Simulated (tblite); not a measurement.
C4H12Al2Br2, singlet, at a GFN2-xTB geometry (such geometries of metal compounds can be far from the true shape); GFN1-xTB in tblite.

tblite was given this input:
```
$ tblite run mol.xyz --method gfn1 --charge 0 --spin 0 --grad --json tblite.json --no-restart

# file mol.xyz
20

Al     1.73822706    -0.03119303    -0.00916176
Al    -1.73928670     0.03125345     0.01582150
Br     0.03181341     1.79302517    -0.00486025
C      2.37860907    -0.04005405     1.86693358
H      2.96615857    -0.93392873     2.10602438
H      1.56381633    -0.00661354     2.60489542
H      3.02531092     0.81564970     2.09249500
C      2.37205099    -0.04734998    -1.88715882
H      2.95717770    -0.94354009    -2.12376564
H      3.01913114     0.80609106    -2.11968892
H      1.55429327    -0.01658437    -2.62191735
Br    -0.03215071    -1.79288921    -0.00504501
C     -2.35049493     0.03627988     1.90171387
H     -2.97321386    -0.83321561     2.14193720
H     -2.95442259     0.91741663     2.14677578
H     -1.52283882     0.02519247     2.62598453
C     -2.39800678     0.05055823    -1.85363525
H     -3.06046172    -0.79360274    -2.07622148
H     -1.58981362     0.00602273    -2.59827157
H     -2.97250685     0.95496401    -2.08526019
```

**Question.** Predict the main parts of the log of this tblite run.

**Answer.** 
```
xTB calculator
 | screened Coulomb repulsion
 | Coulomb electrostatics
 |  * isotropic Klopman-Ohno-Mataga-Nishimoto electrostatics
 |  * onsite third-order electrostatics
 | DFT-D3(BJ) dispersion correction

halogen bonding energy    0.0000000000000E+00 Eh
repulsion energy          2.2789119831280E-01 Eh
dispersion energy        -1.0566476495167E-02 Eh
number of electrons       4.8000000000000E+01 e
integral cutoff           4.0000000000000E+01 bohr

------------------------------------------------------------
  cycle        total energy    energy error   density error
------------------------------------------------------------
      1     -25.38036753575  -2.5597692E+01   5.1764556E-01
      2     -25.40527807669  -2.4910541E-02   2.9763874E-01
      3     -25.40389598098   1.3820957E-03   3.2802740E-02
      4     -25.40585510952  -1.9591285E-03   6.3560791E-03
      5     -25.40598663569  -1.3152617E-04   8.0939078E-04
      6     -25.40598904976  -2.4140705E-06   2.5629982E-04
      7     -25.40598942061  -3.7084405E-07   5.6900753E-06
------------------------------------------------------------

electronic energy        -2.5623314142426E+01 Eh
total energy             -2.5405989420609E+01 Eh

Post processing:
 | Mayer-Wiberg bond orders

[Info] Tight-binding results written to 'tblite.txt'
[Info] JSON dump of results written to 'tblite.json'
```
